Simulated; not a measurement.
Results of a calculation; reference values are marked as such.
All-electron atom: Sn III in [Kr] 4d10 5s2.

Level of theory: scalar-relativistic Kohn-Sham, exchange-only LDA, spin-unpolarised, spherical densities, finite nucleus; Fermi nuclear charge, rms radius 4.6519 fm (a radial shooting solver on a logarithmic mesh with Libxc functionals).

Energy parts (eV):
part                   energy
total             -167791.715
kinetic            175230.740
electron-nucleus  -405280.345
Hartree             66452.974
exchange            -4195.083

Orbitals (lengths in bohr, moments of r in powers of bohr; r(90%) holds 90 % of the orbital's charge):
1s: occ. 2; eigenvalue (eV) -28993.10; r(90%) 0.0522
2s: occ. 2; eigenvalue (eV) -4390.945; r(90%) 0.194
2p: occ. 6; eigenvalue (eV) -3945.896; r(90%) 0.178
3s: occ. 2; eigenvalue (eV) -859.4264; r(90%) 0.500
3p: occ. 6; eigenvalue (eV) -713.9597; r(90%) 0.508
3d: occ. 10; eigenvalue (eV) -489.2538; r(90%) 0.496
4s: occ. 2; eigenvalue (eV) -149.4478; r(90%) 1.19
4p: occ. 6; eigenvalue (eV) -105.3720; r(90%) 1.31
4d: occ. 10; eigenvalue (eV) -41.6877; r(90%) 1.71
5s: occ. 2; eigenvalue (eV) -25.2362; r(90%) 3.23
5p: occ. 0; eigenvalue (eV) -16.9961; r(90%) 3.95
6s: occ. 0; eigenvalue (eV) -8.4170; r(90%) 7.35
5d: occ. 0; eigenvalue (eV) -7.8610; r(90%) 6.30
4f: occ. 0; eigenvalue (eV) -3.9185; r(90%) 10.6

The highest occupied level is 5s at -25.236 eV. The electron density at the nucleus is 1.958e+05 e/bohr^3 (large components only). The density falls to 0.001 e/bohr^3 at r = 3.70 bohr.

Timing: the run behind this took 2.8 s of wall time on one thread (processor not recorded).
